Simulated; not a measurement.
Calculated with an electronic-structure code (gas phase, PBE0-D4/def2-TZVP geometries, no zero-point term in ΔE). CCSD(T)/CBS is the MP2 limit (def2-TZVPP, def2-QZVPP) plus CCSD(T) − MP2 in def2-TZVPP, frozen cores. DFT in def2-TZVPP. B3LYP here is the variant with VWN-RPA as its local correlation; programs differ in this. Elements past krypton have def2 core potentials. For I outer-core shells are correlated without core-valence functions, which leaves a few kJ/mol of doubt a bond. Each species was taken in one conformer, which may not be the lowest.

Consider the substitution at a C–B bond: `C=CBI` + `CB(O)S` → `C=COB(C)S` + `BI`.

| level | ΔE (eV) |
| --- | --- |
| r2SCAN-D4 | 0.99 |
| r2SCAN | 1.00 |
| B3LYP | 0.96 |
| MP2/def2-TZVPP | 1.07 |
| CCSD/def2-TZVPP | 0.99 |
| HF/def2-QZVPP | 0.95 |
| HF/CBS(def2) | 0.95 |
| CCSD/CBS(def2) | 1.02 |

Task: What does CCSD(T)/CBS give? (An estimate is asked.)

Result: The calculation gave: +1.03 eV. The listed levels differ from it by -0.04, -0.03, -0.07, 0.04, -0.04, -0.08, -0.08, -0.01 eV.

Largest T1 diagnostic among the species: 0.013.

In def2-TZVPP, CCSD(T) changes the Hartree–Fock value by +0.04 eV (the triples alone add +0.00 eV) and MP2 changes it by +0.12 eV.

CCSD(T)/CBS has its own doubt, a few kJ/mol and more with outer-core shells, so smaller differences from it don't rank the levels.

Wall-clock times of runs on species here (4 to 13 atoms): PBE0-D4/def2-TZVPP single point (4 runs), 0.55 to 3.1 s each; PBE0-D4/def2-TZVP vibrational analysis (3 runs), 7.5 s to 2 min each. They ran on 2 to 4 threads of various Arm Neoverse and Intel Xeon processors (where recorded). Some hosts were shared, and the program was a development build.
